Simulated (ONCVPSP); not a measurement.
**PBE ONCV dataset for americium (Am), scalar-relativistic all-electron reference.**

```
Element                 : americium (Am)
Generator               : ONCVPSP 4.0.1
Type                    : optimised norm-conserving Vanderbilt (ONCV)
Functional              : PBE
Relativity              : scalar-relativistic
Frozen core             : [Xe] 4f14 5d10 5f7
Valence charge          : 10
Reference configuration : 6s2 6p6 7s2
Partial waves           : 6s+7s: rc 2.00 bohr, ncon 4, nbas 8, qcut 4.9 1/bohr, 2 projectors; 6p: rc 1.70 bohr, ncon 4, nbas 7, qcut 4.2 1/bohr, 3 projectors, debl 0.7 Ha; d scattering state at 0.04 Ha: rc 1.75 bohr, ncon 4, nbas 8, qcut 5.5 1/bohr, 3 projectors, debl 3.3 Ha
Local potential         : polynomial inside 1.45 bohr (lpopt 3, dvloc0 1 Ha)
Core correction         : none
```

In the p channel the program set the typed energies aside and used -0.840, 0.250, 0.950 Ha. In the d channel the program set the typed energies aside and used 0.050, 3.350, 6.650 Ha.

What the tests gave:

- Cutoffs needed: 42 Ha and 51 Ha (the cutoffs (Ha) at which the residual kinetic energy of the hardest occupied pseudo-wave falls to 1 and 0.1 mHa per electron)
- Ghost test: ghosts flagged at negative energy: p at -359.8 eV, d at -63.9 eV; GHOST(+) flagged for s at 81.1 eV, p at 243.0 eV; a true bound ghost makes a file unfit for plane-wave use
- Largest excitation error: -70 meV (all-electron minus pseudo) for 6s2 6p6 7s0, out of 4 test configurations

Generation and tests took about 5.5 s on one core of a shared server CPU.
